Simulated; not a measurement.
Species: Hg2+. Configuration: [Xe] 4f14 5d10 (the NIST ground configuration).

Calculated with a radial shooting solver on a logarithmic mesh with Libxc functionals: Dirac Kohn-Sham, RPBE, spin-unpolarised, spherical densities, finite nucleus; Fermi nuclear charge, rms radius 5.4648 fm.

Energy parts (eV):
| part | energy |
|---|---|
| total | -534889.58 |
| kinetic | 616630.15 |
| electron-nucleus | -1347592.14 |
| Hartree | 206241.95 |
| exchange-correlation | -10169.54 |

Orbitals (lengths in bohr, moments of r in powers of bohr; r(max) is where P^2 peaks):
\begin{tabular}{lrrrrr}
orbital & occ. & eigenvalue (eV) & <r^4> & r(max) & <r> \\ \hline
1s1/2 & 2 & -83017.95 & 3.998e-07 & 0.01022 & 0.01659 \\
2s1/2 & 2 & -14718.04 & 0.00005791 & 0.05936 & 0.06926 \\
2p1/2 & 2 & -14125.43 & 0.00003430 & 0.04362 & 0.05693 \\
2p3/2 & 4 & -12177.99 & 0.00005386 & 0.05111 & 0.06560 \\
3s1/2 & 2 & -3506.842 & 0.002100 & 0.1670 & 0.1801 \\
3p1/2 & 2 & -3239.056 & 0.001827 & 0.1558 & 0.1704 \\
3p3/2 & 4 & -2807.690 & 0.002546 & 0.1709 & 0.1863 \\
3d3/2 & 4 & -2363.145 & 0.001683 & 0.1330 & 0.1621 \\
3d5/2 & 6 & -2270.710 & 0.001859 & 0.1372 & 0.1670 \\
4s1/2 & 2 & -785.9018 & 0.04681 & 0.3763 & 0.3991 \\
4p1/2 & 2 & -670.9055 & 0.04976 & 0.3742 & 0.4011 \\
4p3/2 & 4 & -566.7743 & 0.06860 & 0.4053 & 0.4353 \\
4d3/2 & 4 & -378.5473 & 0.08115 & 0.3976 & 0.4424 \\
4d5/2 & 6 & -359.1287 & 0.08941 & 0.4071 & 0.4535 \\
5s1/2 & 2 & -136.8541 & 1.216 & 0.8293 & 0.9034 \\
4f5/2 & 6 & -116.9612 & 0.1555 & 0.3644 & 0.4793 \\
4f7/2 & 8 & -112.7688 & 0.1648 & 0.3690 & 0.4860 \\
5p1/2 & 2 & -98.9709 & 1.713 & 0.8742 & 0.9729 \\
5p3/2 & 4 & -80.7806 & 2.520 & 0.9534 & 1.069 \\
5d3/2 & 4 & -29.8600 & 9.569 & 1.141 & 1.411 \\
5d5/2 & 6 & -27.9380 & 11.22 & 1.177 & 1.464 \\
\end{tabular}

The highest occupied level is 5d5/2 at -27.938 eV. The density falls to 0.001 e/bohr^3 at r = 3.46 bohr. The electron density at the nucleus is 2.325e+06 e/bohr^3. For comparison, the ionisation energy in NIST's Atomic Spectra Database is 34.49 eV (measured). In exact Kohn-Sham theory the highest level is minus the ionisation energy, but local and semilocal functionals leave it too shallow, through self-interaction and a potential that decays too fast; potentials with the right tail come closer.

Time and hardware: the run behind this took 0.22 s (wall time) on one thread (processor not recorded).
